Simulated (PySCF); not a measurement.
Mg(NMe2)(SeH) (C2H7MgNSe), SMILES C[N](C)[Mg][SeH]. Heavy atoms are numbered as in [Mg:1]([N:2]([CH3:3])[CH3:4])[SeH:11]. Hydrogens are named by the atom that carries them.

Geometry optimised at PBE-D3(BJ)/def2-SVP. One conformer was computed; it need not be the lowest.

All values below come from r2SCAN/def2-TZVP (PySCF).

ESP charges are fitted to the potential on shells at 1.4 to 2.0 van der Waals radii. Atomic charges (e), one atom of each kind:

```csv
atom,Mulliken,meta-Löwdin,IAO,ESP fit
Mg1,0.74,1.34,1.50,0.73
N2,-0.54,-0.75,-0.86,-0.19
C3 (CH3),-0.17,-0.22,-0.29,-0.62
H on C3,0.09,0.08,0.10,0.18
Se11 (SeH),-0.51,-0.73,-0.77,-0.45
H on Se11,0.13,0.07,0.06,0.09
```
